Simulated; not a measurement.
Task: All-electron atom: Pu LXXXI in [Ne] 3s2 3p2. All-electron calculation, scalar-relativistic Kohn-Sham, exchange-only LDA, spin-polarised, spherical densities, point nucleus; open shells are filled with parallel spins first (spin-orbit coupling, left out, can overturn this in heavy ions). Program: a radial shooting solver on a logarithmic mesh with Libxc functionals. Some entries of the table are withheld. Estimate them.

orbital  occ.  eigenvalue (hartree)  <r> (bohr)  r(max) (bohr)
1s up       1             -4780.684     0.01320       0.007800
1s down     1             -4780.255     0.01320       0.007800
2s up       1             -1120.843     0.05491        0.04645
2s down     1             -1120.470     0.05490        0.04645
2p up       3             -972.7459     0.05130            (1)
2p down     3             -972.2879     0.05129            (2)
3s up       1             -452.3888      0.1338         0.1268
3s down     1             -451.0786      0.1338         0.1267
3p up       2             -409.7838         (3)            (4)
3p down     0             -408.4830         (5)            (6)

Result: 
(1) 2p up r(max) (bohr): 0.03985
(2) 2p down r(max) (bohr): 0.03986
(3) 3p up <r> (bohr): 0.1355
(4) 3p up r(max) (bohr): 0.1282
(5) 3p down <r> (bohr): 0.1355
(6) 3p down r(max) (bohr): 0.1281

Run time: the run behind this needed 0.11 s of wall time on one thread (processor not recorded).
